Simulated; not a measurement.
System: silicic acid, sum formula H4SiO4, charge 0, multiplicity 1. SMILES: O[Si](O)(O)O
Geometry from a B3LYP-D3(BJ)/def2-TZVP optimisation:
```
Si
O 1 1.6355
H 2 0.9604 1 117.22
O 1 1.6355 2 106.43 3 161.14
H 4 0.9604 1 117.22 2 -37.16
O 1 1.6355 2 115.73 3 -80.85
H 6 0.9604 1 117.22 2 -80.85
O 1 1.6355 2 106.43 3 37.16
H 8 0.9604 1 117.22 2 -161.14
```

Quantity: atomisation energy (electronic, to ground-state atoms), in kJ/mol. Correlated levels leave the core frozen unless marked. UHF or UKS for open shells. No spin-orbit coupling. No relativistic terms. The coupled-cluster limit lacks core correlation, which all-electron functionals hold. CBS marks a two-point X^-3 extrapolation of the correlation energy; Hartree-Fock from the larger set. The bracket is a focal-point correction in the basis named.

| level | program | atomisation energy (kJ/mol) |
|---|---|---|
| PBE0/def2-TZVP | unnamed code | 3663.7 |
| BHLYP/def2-TZVPD | unnamed code | 3539.0 |
| wB97X-V/def2-TZVPD | unnamed code | [?] |
| RI-MP2/CBS(aug-cc-pV(T+d)Z,aug-cc-pV(Q+d)Z)+[CCSD(T)-MP2]/aug-cc-pV(T+d)Z | unnamed code | [?] |

Problem. Fill in the missing entries.

Solution. 
- wB97X-V/def2-TZVPD, atomisation energy (kJ/mol): 3740.5
- RI-MP2/CBS(aug-cc-pV(T+d)Z,aug-cc-pV(Q+d)Z)+[CCSD(T)-MP2]/aug-cc-pV(T+d)Z, atomisation energy (kJ/mol): 3792.5
